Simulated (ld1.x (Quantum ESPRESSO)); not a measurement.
**Pseudopotential generation for Rh (Z = 45): ultrasoft, Wu–Cohen, scalar-relativistic.**

* Element: rhodium
* Generator: ld1.x (Quantum ESPRESSO) 7.5
* Type: ultrasoft
* Functional: Wu–Cohen
* Relativity: scalar-relativistic
* Frozen core: [Kr]
* Valence charge: 9
* Reference configuration: 4d8 5s1 5p0
* Partial waves: 5s (bound): rcut 2.55, rcutus 2.95 bohr; 5s channel at 3.45 Ry: rcut 2.55, rcutus 2.95 bohr; 5p (bound, empty): rcut 2.65, rcutus 3.05 bohr; 5p channel at 0.65 Ry: rcut 2.65, rcutus 3.05 bohr; 4d (bound): rc 0.50 bohr; 4d channel at 0.9 Ry: rc 0.50 bohr
* Local potential: all-electron potential smoothed inside 0.40 bohr (lloc = -1)
* Core correction: a·sin(br)/r model core, default radius (core density twice the valence density)
* Augmentation charge: PSQ, inside the norm-conserving radii

All-electron outer shells of the reference configuration (Wu–Cohen, scalar-relativistic, ld1.x):

```json
{"shell": "4s", "level (eV)": "-82.47", "outermost node (bohr)": "0.47", "outermost maximum (bohr)": "0.88"}
{"shell": "4p", "level (eV)": "-50.40", "outermost node (bohr)": "0.47", "outermost maximum (bohr)": "0.94"}
{"shell": "4d", "level (eV)": "-5.95", "outermost node (bohr)": "0.46", "outermost maximum (bohr)": "1.15"}
{"shell": "5s", "level (eV)": "-4.32", "outermost node (bohr)": "1.19", "outermost maximum (bohr)": "2.63"}
{"shell": "5p", "level (eV)": "-0.77", "outermost node (bohr)": "1.35", "outermost maximum (bohr)": "3.78"}
```

Does this generation succeed?

No. ld1.x (Quantum ESPRESSO) 7.5 stopped with "find_q: problem finding q": no Bessel wave vectors were found that match the logarithmic derivative at the chosen radius.

The calculation behind this lasted 0.51 s of wall time on one thread (processor not recorded).
